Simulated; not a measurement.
`CO[SiH2]CO` → CH₃OH + `CO[SiH]` at 700 K and 1 bar (silylene formation by 1,1-elimination).

Program: an electronic-structure code. Geometries: PBE0-D4/def2-TZVP. ΔE: electronic, gas phase. CCSD(T)/CBS adds triple-zeta CCSD(T) − MP2 to the extrapolated MP2 energy (def2 sets, frozen cores). This one scheme is used for every species. Each species was taken in one conformer, which may not be the lowest.

```json
{"species": "`CO[SiH2]CO`", "CCSD(T)/CBS energy (Eh)": "-520.35941", "H − E (kJ/mol)": "354.4", "S (J/(mol·K))": "496.4"}
{"species": "CH₃OH", "CCSD(T)/CBS energy (Eh)": "-115.61712", "H − E (kJ/mol)": "170.8", "S (J/(mol·K))": "288.5"}
{"species": "`CO[SiH]`", "CCSD(T)/CBS energy (Eh)": "-404.67988", "H − E (kJ/mol)": "177.5", "S (J/(mol·K))": "349.5"}
```

H − E and S are ideal-gas, rigid-rotor, harmonic terms from PBE0-D4/def2-TZVP, for one conformer and one mirror image of each species. 1 Eh = 2625.50 kJ/mol, R = 8.31446 J/(mol·K).

By hand: ΔE, ΔH, ΔS and ΔG.

ΔE = (-115.61712) + (-404.67988) − (-520.35941) = 0.06241 Eh = 163.9 kJ/mol. Δ(H − E) = 170.8 + 177.5 − 354.4 = -6.1, so ΔH = 157.8 kJ/mol. ΔS = 288.5 + 349.5 − 496.4 = 141.6 J/(mol·K). ΔG = 157.8 − 700 × (141.6)/1000 = 58.7 kJ/mol.

By hand: the equilibrium constant, and the temperature at which ΔG would vanish if ΔH and ΔS stayed fixed.

log₁₀ K = −ΔG/(RT ln 10) = -4.4. ΔG = 0 at ΔH/ΔS = 1114 K.

The number of gas molecules changes by +1, which sets the sign of ΔS. A doubt of 5 kJ/mol in ΔE shifts log₁₀ K by 0.4 here. Other conformers and mirror images would add mixing entropy, several J/(mol·K) or more a flexible species. Modes under 60 cm⁻¹, often nearly free rotors, make the harmonic entropy too high. These are equilibria of isolated gas molecules and say nothing of rates. Largest T1 diagnostic: 0.015 (customary marks: 0.02 for closed shells, 0.045 for open ones).

Wall times of runs on species here (6 to 13 atoms): PBE0-D4/def2-TZVP relaxation (3 runs), 6 to 37 s each; PBE0-D4/def2-TZVP vibrational analysis (3 runs), 29 s to 2.6 min each. They ran on 2 to 4 threads of Arm Neoverse V2 (where recorded). Some hosts were shared, so the times are rough. The program was a development build.
